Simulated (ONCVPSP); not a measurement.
## Transferability test, ONCV potential for gold

- Element: gold (Au)
- Generator: ONCVPSP 4.0.1
- Type: optimised norm-conserving Vanderbilt (ONCV)
- Functional: PBE
- Relativity: fully relativistic
- Frozen core: [Xe] 4f14
- Valence charge: 11
- Reference configuration: 5d10 6s0.5 6p0.5
- Partial waves: 6s: rc 2.25 bohr, ncon 3, nbas 7, qcut 2.3 1/bohr, 2 projectors, debl 1.4 Ha; 6p: rc 3.40 bohr, ncon 3, nbas 7, qcut 2.2 1/bohr, 1 projector; 5d: rc 1.80 bohr, ncon 4, nbas 9, qcut 8.7 1/bohr, 2 projectors, debl 1.4 Ha
- Local potential: polynomial inside 1.50 bohr (lpopt 5, dvloc0 6 Ha)
- Core correction: none

Open shells are filled in proportion to 2j + 1.

Energies are relative to the spin-unpolarised reference configuration 5d10 6s0.5 6p0.5; without spin polarisation the order of configurations can differ from experiment. Not all tests gave a result: 1 of 4 tests not solved or not reliable.

```
valence configuration  charge  ΔE all-electron (eV)  error AE − PS (meV)
         5d10 6s1 6p0       0                -2.531                 +1.4
         5d10 6s0 6p0      +1                 6.896                 +2.4
          5d9 6s2 6p0       0                -0.820                  -15
```

Levels in the configuration 5d9 6s2 6p0:

```json
{"level": "5d j=5/2", "all-electron (eV)": "-8.331", "pseudo (eV)": "-8.364"}
{"level": "5d j=3/2", "all-electron (eV)": "-9.949", "pseudo (eV)": "-9.987"}
{"level": "6s j=1/2", "all-electron (eV)": "-6.674", "pseudo (eV)": "-6.676"}
```

Note: no bound ghost flagged; GHOST(+) flagged for s at 50.5 eV.

The ONCVPSP run behind this took 7.6 s of wall time on one thread (processor not recorded).
